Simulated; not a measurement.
Results of a calculation; reference values are marked as such.
Bh+, 106 electrons, occupied as [Rn] 5f13 6d4 7s1 7p2 (not the ground configuration). Level of theory: Dirac Kohn-Sham, LDA (Slater exchange, Perdew-Wang correlation), spin-unpolarised, spherical densities, point nucleus; open shells fill j = l - 1/2 first (a radial shooting solver on a logarithmic mesh with Libxc functionals).

Normalised radial functions P(r) = r R(r) (large component), r in bohr:

r           6p3/2    7p1/2    7p3/2
0.001053   0.0027   0.0111   0.0009
0.00145    0.0047   0.0141   0.0015
0.001997   0.0083   0.0182   0.0027
0.002772   0.0145   0.0237   0.0047
0.003817   0.0246   0.0309   0.0079
0.005257   0.0409   0.0403   0.0132
0.007297   0.0666   0.0520   0.0215
0.01005    0.1022   0.0645   0.0329
0.01384    0.1465   0.0749   0.0472
0.01921    0.1904   0.0766   0.0614
0.02646    0.2066   0.0593   0.0666
0.03643    0.1579   0.0147   0.0508
0.05058    0.0109  -0.0531   0.0034
0.06965   -0.1861  -0.1029  -0.0601
0.09592   -0.2785  -0.0751  -0.0896
0.1332    -0.0824   0.0489  -0.0260
0.1834     0.2840   0.1438   0.0920
0.2525     0.3373   0.0487   0.1073
0.3505    -0.1703  -0.1647  -0.0583
0.4827    -0.5550  -0.1529  -0.1759
0.6648    -0.1186   0.1417  -0.0192
0.9155     0.7061   0.3182   0.2376
1.271      1.0235   0.0781   0.2369
1.75       0.7084  -0.3666  -0.0788
2.41       0.2826  -0.6420  -0.4468
3.346      0.0599  -0.5845  -0.5954
4.608      0.0063  -0.3293  -0.4574
6.345      0.0002  -0.1094  -0.2121
8.809      0.0000  -0.0178  -0.0523
12.13      0.0000  -0.0013  -0.0063

6p3/2: eigenvalue -53.086 eV, 4 radial nodes at r = 0.0515, 0.143, 0.321, 0.696 bohr, <r> = 1.37 bohr, 90 % of the charge inside 1.96 bohr. 7p1/2: eigenvalue -10.905 eV, 5 radial nodes at r = 0.0393, 0.119, 0.272, 0.579, 1.35 bohr, <r> = 3.09 bohr, 90 % of the charge inside 4.50 bohr. 7p3/2 (empty): eigenvalue -7.831 eV, 5 radial nodes at r = 0.0515, 0.143, 0.319, 0.680, 1.64 bohr, <r> = 3.79 bohr, 90 % of the charge inside 5.50 bohr.

Time and hardware: the calculation behind this took 0.31 s of wall time on one thread (processor not recorded).
